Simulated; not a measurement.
## Redistribution: C2H4ClF + C2F3I → C2H4FI + C2ClF3

Species: C2H4ClF `FCCCl`, singlet; C2F3I (trifluoroiodoethylene) `FC(F)=C(F)I`, singlet; C2H4FI (1-fluoro-2-iodoethane) `FCCI`, singlet; C2ClF3 `FC(F)=C(F)Cl`, singlet. The partners trade Cl for I; both sit on C, so the bond types are kept.

Shapes, held fixed at every level: PBE0-D4/def2-TZVP. Flexible molecules stand in one conformer, not always the lowest. Programs: an electronic-structure code. The zero-point and thermal change to 298 K, harmonic and unscaled (PBE0-D4/def2-TZVP), is 0.0 kJ/mol.

```csv
level,kind,ΔH(298 K) (kJ/mol),less CCSD(T)/def2-TZVPP,core time (sum over the molecules)
HF/def2-SVP,Hartree–Fock,-10.5,-0.4,–
SPW92/def2-TZVPP,LDA,-11.7,-1.6,11 s
PBE-D4/def2-TZVPP,GGA,-9.8,+0.3,23 s
BHLYP-D4/def2-TZVPP,global hybrid,-7.9,+2.2,29 s
PBE0-D4/def2-TZVPP,global hybrid,-10.2,-0.1,31 s
B2PLYP/def2-TZVPP,double hybrid,-9.3,+0.8,60 s
CCSD(T)/def2-SVP,coupled cluster or CI,-13.5,-3.4,49 s
CCSD(T)/def2-TZVPP,coupled cluster or CI,-10.1,0.0,7.2 min
```

The highest level, CCSD(T)/def2-TZVPP, gives ΔH(298 K) = -10.1 kJ/mol; the levels span -13.5 to -7.9. The column of differences is taken from that level and isn't an error. No measured value is set beside it here. For atoms past krypton def2 sets carry core potentials with scalar relativity. Outer-core shells of I are correlated, in sets that cover them unevenly. Core time is wall time times threads, on shared x86 and Arm servers, and rough.

Timing: 32 timed runs behind this (inputs of 6 to 8 atoms) took 0.4 s to 2.3 min of wall time each (median 3.1 s), on 1 to 4 threads of various Arm Neoverse and Intel Xeon processors (where recorded). Some hosts were shared, so the times are rough. The program was a development build.
